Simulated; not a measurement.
C2Cl3, charge +1, triplet, geometry from GFN2-xTB of the parent state (a state made from the parent by changing its charge; the spin is typed, not shown lowest); B3LYP/STO-3G.

Here is a job for the program.
Input:
```yaml
crystal:
  periodic: [false, false, false]
  atoms:
    - {symbol: Cl, position_ang: [2.35678761, -0.31883422, 0.01950333]}
    - {symbol: C, position_ang: [0.77529472, -0.67694562, 0.18027512]}
    - {symbol: C, position_ang: [-0.39193325, -0.13280407, 0.05323237]}
    - {symbol: Cl, position_ang: [-0.62979944, 1.56052421, -0.45358792]}
    - {symbol: Cl, position_ang: [-1.86229222, -0.95589598, 0.35167018]}
basis:
  gaussian:
    orbitals: STO-3G
hamiltonian:
  xc: b3lyp
total_charge: 1
magnetization: {spin_polarized: true, initial_magnetization: 2}
```

Output, abridged:

```
Functional definition: B3LYP
430 factors; integrals over basis functions are off by at most 2.9e-5 eV
mean field evaluation 1: about -39191.4997 eV, gradient 1.7e1 eV
mean field evaluation 2: about -39183.3882 eV, gradient 3.9e1 eV
mean field evaluation 4: about -39193.8574 eV, gradient 2.2e0 eV
mean field evaluation 8: about -39193.9062 eV, gradient 2.3e-1 eV
mean field evaluation 16: about -39193.9067 eV, gradient 3.1e-5 eV
mean field -39193.90665748 eV, -1440.3495030784 hartree, gradient 3.1e-5 eV, S^2 2.005584; 0 other end points of the search recorded, 0 dependent functions left out
reference -39193.90683035 eV, -1440.3495094312 hartree; 32, 30 occupied and 5, 7 virtual orbitals, 430 factors
Total energy: -39193.90683035 eV, -1440.3495094312 hartree
```
